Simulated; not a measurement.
Reactions of ClFGaH3Si (`[F][Ga]([SiH3])[Cl]`).

Program: an electronic-structure code. Geometries: PBE0-D4/def2-TZVP. ΔE: electronic, gas phase. CCSD(T)/CBS adds triple-zeta CCSD(T) − MP2 to the extrapolated MP2 energy (def2 sets, frozen cores). This one scheme is used for every species. Functionals use def2-TZVPP. For Ga, Ge outer-core shells are correlated without core-valence functions, which leaves a few kJ/mol of doubt a bond. Scalar relativity is left out up to krypton. One conformer a species, not always the lowest.

```tsv
reaction	B2PLYP (kcal/mol)	MP2/CBS(def2) (kcal/mol)
`[F][Ga]([SiH3])[Cl]` + `C[O][GeH2][C]#N` → `[SiH3][GaH][Cl]` + `C[O][GeH]([F])[C]#N`	7.8	7.9
`[F][Ga]([SiH3])[Cl]` + `[NH2][Al]([NH2])[F]` → `[NH2][Al]([F])[NH][SiH3]` + `[F][GaH][Cl]`	-6.5	-7.7
`[F][Ga]([SiH3])[Cl]` + `C[CH2][GeH2][Cl]` → `[F][Ga]([Cl])[Cl]` + `C[CH2][GeH2][SiH3]`	-0.6	-1.2
`[F][Ga]([SiH3])[Cl]` + `FCSS` → `[F][Ga]([SH])[Cl]` + `FCS[SiH3]`	-31.8	-34.5
`[F][Ga]([SiH3])[Cl]` + `N[SiH2]CO` → `O[CH2][Ga]([F])[Cl]` + `N[SiH2][SiH3]`	10.6	10.7
`[F][Ga]([SiH3])[Cl]` + `CC(C)C` → `C[C](C)(C)[Ga]([F])[Cl]` + SiH₄	11.1	7.0
`[F][Ga]([SiH3])[Cl]` + `OCOCO` → `OCO[SiH3]` + `O[CH2][Ga]([F])[Cl]`	-16.3	-18.8
`[F][Ga]([SiH3])[Cl]` + `OCCO` → `OCCO[SiH3]` + `[F][GaH][Cl]`	-14.7	-15.6
```

(1) Give the CCSD(T)/CBS values in the same order. (Best estimate.)

Largest T1 diagnostic: 0.013, for `[F][Ga]([SiH3])[Cl]`.

Results:

(1) The calculation gave: 7.5, -6.3, -1.1, -32.3, 10.5, 8.9, -16.1, -13.9 kcal/mol.

Wall times of runs on species here (4 to 16 atoms): PBE0-D4/def2-TZVPP single point (23 runs), 0.45 to 10 s each on 2 to 4 threads, plus one NVIDIA H100 GPU for 2 of the runs; PBE0-D4/def2-TZVP vibrational analysis (17 runs), 9 s to 4.5 min each on 2 to 4 threads, plus one NVIDIA H100 GPU for one of the runs. They ran on various AMD EPYC, Arm Neoverse and Intel Xeon processors (where recorded). Some hosts and some GPUs were shared with other jobs. The program was a development build.
